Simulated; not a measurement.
Program: an electronic-structure code. Geometries: PBE0-D4/def2-TZVP. ΔE: electronic, gas phase. CCSD(T)/CBS adds triple-zeta CCSD(T) − MP2 to the extrapolated MP2 energy (def2 sets, frozen cores). DFT in def2-TZVPP. One conformer a species, not always the lowest.

Consider the ligand exchange at the Si–C bond: `[SiH3][CH2][AlH][Cl]` + `C=C[Si](N)(O)F` → `C=C[Si](N)(F)O[SiH3]` + `[CH3][AlH][Cl]`.

`[SiH3][CH2][AlH][Cl]`:

Cartesian coordinates in Å:
```
Si 0.277 0.764 -1.221
C 0.380 -0.707 -0.071
Al -0.727 -0.551 1.508
Cl 0.031 0.532 3.141
H 0.774 1.987 -0.535
H 1.071 0.562 -2.464
H -1.140 1.006 -1.615
H 0.081 -1.602 -0.629
H 1.426 -0.825 0.231
H -2.172 -1.166 1.655
```

`C=C[Si](N)(O)F`:

```xyz
12

C     0.611    1.013    1.520
C    -0.520    0.480    1.061
Si   -0.624   -0.481   -0.513
N     0.922   -1.052   -0.927
O    -1.249    0.344   -1.780
F    -1.703   -1.634   -0.280
H     0.649    1.584    2.443
H     1.549    0.900    0.985
H    -1.430    0.631    1.638
H     1.096   -1.396   -1.858
H     1.491   -1.532   -0.248
H    -0.792    1.143   -2.041
```

`C=C[Si](N)(F)O[SiH3]`:

Cartesian coordinates in Å:
```
C 1.670 -0.932 -1.232
C 1.082 -1.419 -0.141
Si -0.329 -0.586 0.703
N -1.676 -1.612 0.750
F 0.022 -0.268 2.229
O -0.592 0.852 -0.010
Si -0.321 2.460 -0.089
H 2.495 -1.441 -1.721
H 1.348 0.002 -1.683
H 1.446 -2.362 0.263
H -2.439 -1.447 1.386
H -1.977 -2.103 -0.075
H 0.476 2.757 -1.308
H 0.420 2.933 1.108
H -1.624 3.167 -0.177
```

`[CH3][AlH][Cl]`:

Z-matrix (Å, degrees):
```
C
Al 1 1.938
H 1 1.091 2 112.6
H 1 1.095 2 110.5 3 121.1
H 1 1.095 2 110.6 3 -121.2
Cl 2 2.105 1 119.4 3 0.3
H 2 1.579 1 124.6 3 -179.6
```

```csv
level,ΔE (eV)
r2SCAN-D4,-0.94
ωB97M-V,-0.96
PBE0,-0.87
SCS-MP2/def2-TZVPP,-1.02
```

Problem. What does CCSD(T)/CBS give? (Estimate.)

Solution. The calculation gave: -0.97 eV. The listed levels differ from it by 0.03, 0.01, 0.10, -0.05 eV.

Largest T1 diagnostic among the species: 0.011.

From PBE to PBE0 (25 % exact exchange), in def2-TZVPP and without D4, ΔE moves by −0.05 eV. In def2-TZVPP, CCSD(T) changes the Hartree–Fock value by +0.25 eV (the triples alone add +0.04 eV) and MP2 changes it by +0.24 eV.

CCSD(T)/CBS has its own doubt, a few kJ/mol and more with outer-core shells, so smaller differences from it don't rank the levels.

Wall-clock times of runs on species here (7 to 15 atoms): PBE0-D4/def2-TZVPP single point (4 runs), 2.3 to 8.5 s each on 2 to 4 threads, plus one NVIDIA H100 GPU for one of the runs; B97M-V/def2-TZVPP single point (3 runs), 5.5 to 16 s each on 2 to 4 threads; PBE0-D4/def2-TZVP relaxation (4 runs), 8 s to 2.5 min each on 2 to 4 threads, plus one NVIDIA H100 GPU for one of the runs; PBE0-D4/def2-TZVP vibrational analysis (3 runs), 58 s to 5.2 min each on 2 to 4 threads. They ran on AMD EPYC 7R13 or Intel Xeon Platinum 8259CL (where recorded). Some hosts and some GPUs were shared with other jobs. The program was a development build.
